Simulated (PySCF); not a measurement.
Predicted microwave data (PBE0-D3(BJ)/def2-SVP geometry optimisation, gas phase (PySCF 2.14.0)) for one isomer of C4H7Al:

- Rotational constants: A = 14517, B = 1401, C = 1298 MHz
- Dipole components: |μa| = 1.22 D, |μb| = 0.89 D, |μc| = 0.01 D
- Inertial defect: -6.32 u·Å²
- κ: -0.98

**Question.** Which candidate fits, each taken in the one conformer that was computed?
A. `[CH2:1]=[C:2]1[CH2:3][C@@H:4]1[AlH2:5]` with C3–C4–Al5–H 179° and -5°
B. `[AlH2:1][C@@H:2]1[C@H:3]2[CH2:4][C@@H:5]12` with H–Al1–C2–C3 -146° and 34°
C. `CC#[C][AlH][CH3]`

**Answer.** C. It is CC#[C][AlH][CH3], a near-prolate asymmetric top. The candidates at the same level (rigid rotor, commonest isotopes):

| SMILES | A (MHz) | B (MHz) | C (MHz) | μa (D) | μb (D) | μc (D) | Δ (u·Å²) | point group | rotor |
| --- | --- | --- | --- | --- | --- | --- | --- | --- | --- |
| [AlH2][C@@H]1[C@H]2C[C@@H]12 | 15112 | 2212 | 2207 | 0.58 | 0.00 | 0.47 | -32.91 | Cs | – |
| C=C1C[C@@H]1[AlH2] | 6981 | 2797 | 2273 | 0.34 | 0.62 | 0.39 | -30.77 | C1 | asymmetric top |
| CC#[C][AlH][CH3] | 14517 | 1401 | 1298 | 1.22 | 0.89 | 0.01 | -6.32 | – | near-prolate asymmetric top |

`[AlH2][C@@H]1[C@H]2C[C@@H]12` has C 70 % too high; `C=C1C[C@@H]1[AlH2]` has B 100 % too high. No structure here is proved a minimum.

Time and hardware: 3 timed runs behind this (PBE0-D3(BJ)/def2-SVP geometry optimisation; inputs of 12 atoms) took 22 to 43 s of wall time each, on one thread of Arm Neoverse V1 or Arm Neoverse V2. The hosts were shared, so the times are rough.
